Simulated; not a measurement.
Reactions of CH₅FSSn, SMILES `FC[S][SnH3]`.

Isolated molecules relaxed with PBE0-D4/def2-TZVP; ΔE leaves out vibrations. CCSD(T)/CBS is the MP2 limit (def2-TZVPP, def2-QZVPP) plus CCSD(T) − MP2 in def2-TZVPP, frozen cores. This one scheme is used for every species. def2 core potentials past Kr. For Sn outer-core shells are correlated without core-valence functions, which leaves a few kJ/mol of doubt a bond. Each species was taken in one conformer, which may not be the lowest. Close contacts that the SMILES don't draw, and that count in the energies: Al···F 1.96 Å in `FC[S][AlH][F]`.

(1) Order these by ΔE at CCSD(T)/CBS, lowest first. (An estimate is asked.)
A. `FC[S][SnH3]` + `CB[SiH3]` → `C[B]([SiH3])[SnH3]` + `FCS`
B. `FC[S][SnH3]` + `OCS` → `SC[O][SnH3]` + `FCS`
C. `FC[S][SnH3]` + NH₃ → `[NH2][SnH3]` + `FCS`
D. `FC[S][SnH3]` + H₂ → `[SnH4]` + `FCS`
E. `FC[S][SnH3]` + `[F][AlH][SH]` → `FC[S][AlH][F]` + `[SH][SnH3]`
F. `FC[S][SnH3]` + CH₃SH → `C[S][SnH3]` + `FCS`

Largest T1 diagnostic: 0.014, for `SC[O][SnH3]`.

Results:

(1) E (-3.1 kcal/mol), F (+0.6 kcal/mol), B (+5.0 kcal/mol), D (+10.5 kcal/mol), A (+13.4 kcal/mol), C (+17.0 kcal/mol).

Wall times of runs on species here (2 to 13 atoms): PBE0-D4/def2-TZVPP single point (15 runs), 0.05 to 4.7 s each; PBE0-D4/def2-TZVP vibrational analysis (12 runs), 0.15 s to 3 min each. They ran on 2 to 4 threads of various AMD EPYC, Arm Neoverse and Intel Xeon processors (where recorded). Some hosts were shared with other jobs. The program was a development build.
